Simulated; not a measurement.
Reactions of C4H8Si, SMILES `C=C1CC1[SiH3]`.

Gas-phase electronic energies from the program, PBE0-D4/def2-TZVP geometries. CCSD(T)/CBS adds triple-zeta CCSD(T) − MP2 to the extrapolated MP2 energy (def2 sets, frozen cores). This one scheme is used for every species. DFT in def2-TZVPP. One conformer a species, not always the lowest.

```csv
reaction,B2PLYP (kJ/mol),PBE0-D4 (kJ/mol),r2SCAN-D4 (kJ/mol),ωB97X-V (kJ/mol)
`C=C1CC1[SiH3]` + `C[SiH2]O` → `C[SiH](O)[SiH3]` + `C=C1CC1`,13,2,7,8
`C=C1CC1[SiH3]` + `FBN[SiH3]` → `FBN([SiH3])[SiH3]` + `C=C1CC1`,-39,-35,-37,-39
`C=C1CC1[SiH3]` + `FC1=C[SiH2]1` → `[SiH3]C1=C[SiH2]1` + `C=C1CC1F`,-6,-1,-2,-4
`C=C1CC1[SiH3]` + `NC(O)(F)F` → `OC(F)(F)N[SiH3]` + `C=C1CC1`,-44,-37,-41,-43
`C=C1CC1[SiH3]` + `BC(=C)O` → `C=C(O)B[SiH3]` + `C=C1CC1`,21,12,15,19
`C=C1CC1[SiH3]` + `C[CH2][AlH][OH]` → `C[CH2][AlH][O][SiH3]` + `C=C1CC1`,-109,-97,-103,-105
`C=C1CC1[SiH3]` + `C#C[SiH2]S` → `C#C[SiH2]S[SiH3]` + `C=C1CC1`,-57,-62,-62,-59
```

Task: Give the CCSD(T)/CBS values in the same order. (An estimate is asked.)

Result: The calculation gave: 13, -40, -6, -40, 21, -103, -59 kJ/mol.

Largest T1 diagnostic: 0.014, for `FC1=C[SiH2]1`.

Wall-clock times of runs on species here (7 to 14 atoms): PBE0-D4/def2-TZVPP single point (17 runs), 1.4 to 15 s each; PBE0-D4/def2-TZVP vibrational analysis (14 runs), 51 s to 6.5 min each. They ran on 2 to 4 threads of various AMD EPYC, Arm Neoverse and Intel Xeon processors (where recorded). Some hosts were shared with other jobs. The program was a development build.
